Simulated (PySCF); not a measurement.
A side-by-side comparison of computed properties.

First species: Cu(NCMe)(SH), C₂H₄CuNS (singlet state).
Cartesian coordinates in Å at the PBE0-D3(BJ)/def2-SVP level; atoms count from 1:
```
atom  x, y, z in Å
Cu1    0.1430    0.0335   -2.1655
N2     0.1347    0.0300   -0.3029
C3     0.1358    0.0409    0.8528
C4     0.1375    0.0565    2.2995
H5     1.0447    0.5577    2.6666
H6     0.1152   -0.9721    2.6879
H7    -0.7446    0.5984    2.6707
S8     0.1965    0.0731   -4.3073
H9    -1.0301   -0.4874   -4.4274
```

Second species: C₇H₇F.
SMILES: `Cc1ccccc1F`

Levels: B3LYP/def2-SVPD for dipole moment, HOMO energy, LUMO energy, HOMO–LUMO gap, static isotropic polarisability and electronic spatial extent ⟨r²⟩ about the centre of nuclear charge; TDDFT B3LYP/def2-SVPD for lowest singlet excitation; TDA B3LYP/def2-SVPD for lowest triplet excitation (Tamm–Dancoff); PBE0-D3(BJ)/def2-SVP for rotational constant A and rotational constant C. Geometries: PBE0-D3(BJ)/def2-SVP. All species are isolated and taken at one optimised geometry, non-relativistic unless stated. Electronic properties by PySCF.

Question: Which has the higher ⟨r²⟩?

Answer: The first: 1283 bohr² against 885 bohr², a difference of 398 bohr².

Question: Which of the two has the higher HOMO–LUMO gap, and by how much?

Answer: The second: 6.22 eV against 4.02 eV, a difference of 2.20 eV.

Question: Which has the higher static isotropic polarisability?

Answer: The first: 87.2 au against 81.5 au, a difference of 5.7 au.

Question: Which has the higher T1 energy?

Answer: The second: 4.10 eV against 3.21 eV, a difference of 0.89 eV.

Question: Which of the two has the higher rotational constant C, and by how much?

Answer: The second: 1.318 GHz against 0.846 GHz, a difference of 0.472 GHz.

Question: Which has the higher HOMO energy?

Answer: The first: -5.25 eV against -6.83 eV, a difference of 1.58 eV.

Question: Which has the higher LUMO energy?

Answer: The second: -0.61 eV against -1.23 eV, a difference of 0.62 eV.

Question: Which has the higher rotational constant A?

Answer: The first: 100.542 GHz against 3.264 GHz, a difference of 97.278 GHz.

On the first: In wavenumbers S1 is 26300 cm⁻¹ (1 eV = 8065.54 cm⁻¹). The principal polarisabilities are 60.5, 64.0 and 137.0 au; their mean is the isotropic value.

On the second: The principal polarisabilities are 51.4, 89.9 and 103.1 au; their mean is the isotropic value. The polarisability is 12.07 Å³ as a volume (1 au = 0.148185 Å³), or 1.40 au for each of the 58 electrons.

Wall time of the runs with 9 to 15 atoms in the input: PBE0-D3(BJ)/def2-SVP geometry optimisation (2 runs), 38 to 43 s each; TDDFT B3LYP/def2-SVPD (2 runs), 26 s to 2.5 min each. They ran on one thread of Arm Neoverse V1 (where recorded). Each time covers all that its run computed. Some hosts were shared with other jobs.
